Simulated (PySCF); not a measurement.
Input for PySCF:
```python
from pyscf import gto, scf, dft, tdscf

mol = gto.M(
    atom='''
C    -0.00102295    0.00710830    0.48100116
H    -0.00334391    0.02323614    1.57233262
Cl    0.00925814    1.67396575   -0.11215631
Cl    1.44662035   -0.84673105   -0.07184825
Cl   -1.45532076   -0.83111035   -0.07825071
''',
    basis='6-31g',
    verbose=4,
)

mf = dft.RKS(mol)
mf.xc = 'wb97x'
mf.kernel()
td = mf.TDA()
td.nstates = 5
td.singlet = False
td.kernel()
td.analyze()
```

### Question
What is the computed total energy (WB97X/6-31G, TDA triplets (PySCF))?

### Answer
-1419.1391 Eh

### Question
What dipole moment does WB97X/6-31G, TDA triplets give?

### Answer
1.62 D

### Question
Estimate the excitation energies found that WB97X/6-31G, TDA triplets returns for this input.

### Answer
6.31, 6.59, 6.59, 6.66, 7.00 eV

### Question
What is the computed nuclear repulsion energy (WB97X/6-31G, TDA triplets)?

### Answer
263.9711 Eh
